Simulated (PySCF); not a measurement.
# What settings do to a single point of Pb(CN)2

The sound run of Pb(CN)2 (singlet) uses PySCF 2.14.0, RKS r2SCAN, Pb def2-SVP with ECP60, C def2-SVP, N def2-SVP; non-relativistic Hamiltonian with scalar-relativistic core potentials where named; density fitting; no spin-orbit coupling, grid (50, 194), threshold 1e-8 Eh and 55 cycles, at the relaxed geometry:

```xyz
5

Pb    1.2598   -0.7847    0.0000
C    -0.0967    0.0603    1.6382
N    -0.6986    0.4351    2.5683
C    -0.0967    0.0603   -1.6382
N    -0.6986    0.4351   -2.5683
```

There Pb1 has a Mulliken charge of 0.83 e and the dipole about the centre of mass is 6.55 D. Each run below changes one thing and starts from free metal ions and neutral atoms unless it says otherwise; with 55 cycles, smearing, a level shift and second-order steps follow where DIIS fails, and their cycles count. Energy shifts count from the sound run.

```csv
change,outcome,cycles,energy shift (eV),largest force component (eV/Å),charge on Pb1 (e),dipole about the centre of mass (D)
"grid (30, 86)",converged,11,0.10,0.03,0.83,6.55
"N3 put 0.8 Å from Pb1, limit 72 cycles",converged,14,220.06,761.39,1.39,6.68
all coordinates × 1.05,converged,12,0.47,4.47,0.90,7.45
"spin (2S) set to 3, limit 65 cycles",refused,–,–,–,–,–
```

**Question.** How does the run with this change end: start from a density of up to 30 smeared cycles (not counted)?

**Answer.** outcome converged, cycles 7, energy shift (eV) 0.0000, largest force component (eV/Å) 0.01, charge on Pb1 (e) 0.83, dipole about the centre of mass (D) 6.55.

Unsound on purpose, so not properties of the compound: N3 put 0.8 Å from Pb1, limit 72 cycles.

Forces carry noise of the integration grid, about 0.01 to 0.03 eV/Å.

No frequency check is given that shows the relaxed geometry to be a minimum.

Cost: 6 of the runs behind this (PySCF; inputs of 5 atoms) took 1.9 to 51 s of wall time each (median 2.9 s), on 2 threads of Arm Neoverse V2. The hosts were shared, so the times are rough.
